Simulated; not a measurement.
Task: Valence configurations of Hs+ (all share [Rn]). Method: scalar-relativistic Kohn-Sham, PBEsol, spin-polarised, spherical densities, finite nucleus; open shells are filled with parallel spins first (spin-orbit coupling, left out, can overturn this in heavy ions); Fermi nuclear charge, rms radius 5.97 fm (estimated from 0.836 A^(1/3) + 0.57 fm); computed with a radial shooting solver on a logarithmic mesh with Libxc functionals. Order these by energy: 5f14 6d4 7s2 7p1; 5f14 6d5 7s2; 5f13.5 6d6 7s0.5 7p1; 5f14 6d7; 5f13 6d5 7s2 7p1; 5f14 6d6 7s1; 5f13 6d6 7s2; 5f14 6d5.5 7s1.5; 5f13.5 6d6 7s1.5; 5f14 6d3 7s2 7p2.

Result: From the lowest, in eV above it: 5f14 6d5 7s2 0.000; 5f14 6d5.5 7s1.5 0.947; 5f14 6d6 7s1 1.914; 5f14 6d7 6.258; 5f14 6d4 7s2 7p1 8.379; 5f14 6d3 7s2 7p2 18.137; 5f13.5 6d6 7s1.5 21.355; 5f13.5 6d6 7s0.5 7p1 29.182; 5f13 6d6 7s2 42.225; 5f13 6d5 7s2 7p1 48.886. NIST lists [Rn] 5f14 6d5 7s2 as the ground configuration; this level of theory agrees among the configurations tried. The energies are those of spherical high-spin densities, not of single terms.

Cost: 10 timed runs behind this needed 0.37 to 0.41 s of wall time each (median 0.4 s), on one thread (processor not recorded).
